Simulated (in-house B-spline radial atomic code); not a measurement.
## Ionising Fm63+ with different functionals

Computed with a radial B-spline atomic code at the basis-set limit: scalar-relativistic (spin-free X2C) Hamiltonian, Fermi nucleus of rms radius 5.88517 fm, spin-polarised at highest spin, spherical fractional occupations for the functionals. The ionisation energy is the difference of two self-consistent energies, [Kr] 4d1 → [Ar] 3d10 4s2 4p6, without Breit or QED terms; ε is the level of the shell that loses the electron (its least bound occupied spin orbital). There is no spin-orbit coupling in this Hamiltonian.

Hybrids are left out here: with spherical fractional occupations of an open shell their exact exchange keeps a self-interaction that integer-occupation calculations don't have.

```
           method      rung  ΔSCF (eV)  -ε(4d) (eV)
LDA exchange-only       LDA     4193.0       4151.0
             OLYP       GGA          ?            ?
              PBE       GGA     4195.7       4153.9
           PBEsol       GGA     4195.7       4153.7
             TPSS  meta-GGA     4194.7       4153.0
           r2SCAN  meta-GGA          ?            ?
```

(1) What does OLYP give?

(2) What does r2SCAN give?

(3) How do they compare with the NIST value?

## Answers

(1) ΔSCF 4200.6 eV, and -ε(4d) = 4158.8 eV.

(2) ΔSCF 4192.8 eV, and -ε(4d) = 4151.8 eV.

(3) NIST lists 4245 eV ± 19 (tabulated theory, ground level to ground level). Errors run from -52.2 to -44.4 eV. The correlated functionals all miss on the same side by more than they spread, so the cause is common to them (spin-orbit coupling, Breit-QED terms, multiplet and fine-structure energies, or a listed next ion that isn't the cheapest removal here) and closeness doesn't rank the functionals.

Cost: 6 timed runs behind this needed 0.21 to 0.35 s of wall time each (median 0.23 s), on one thread (processor not recorded).
